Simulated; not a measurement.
Reaction (isomerisation): `C=CB(C)Cl` → `C[C@@H]1B[C@H]1Cl`

Gas-phase electronic energies from the program, PBE0-D4/def2-TZVP geometries. CCSD(T)/CBS is the MP2 limit (def2-TZVPP, def2-QZVPP) plus CCSD(T) − MP2 in def2-TZVPP, frozen cores. Functionals use def2-TZVPP. One conformer a species, not always the lowest.

CCSD(T)/CBS gives +2.82 eV.

Task: Another level gave +2.74 eV. Which?
A. HF/def2-TZVPP
B. CCSD/def2-TZVPP
C. PBE/def2-TZVPP
D. r2SCAN-D4/def2-TZVPP

Result: D. r2SCAN-D4 2.74, CCSD/def2-TZVPP 2.84, PBE 2.63, HF/def2-TZVPP 2.96 eV.

Largest T1 diagnostic among the species: 0.011.

In def2-TZVPP, CCSD(T) changes the Hartree–Fock value by −0.11 eV (the triples alone add +0.02 eV) and MP2 changes it by −0.15 eV.

CCSD(T)/CBS has its own doubt, a few kJ/mol and more with outer-core shells, so smaller differences from it don't rank the levels.

Wall times of runs on species here (11 atoms): PBE0-D4/def2-TZVPP single point (2 runs), 2.3 to 2.7 s each; PBE0-D4/def2-TZVP vibrational analysis, 2 min. They ran on 4 threads of Arm Neoverse V1 or Arm Neoverse V2. The hosts were shared with other jobs. The program was a development build.
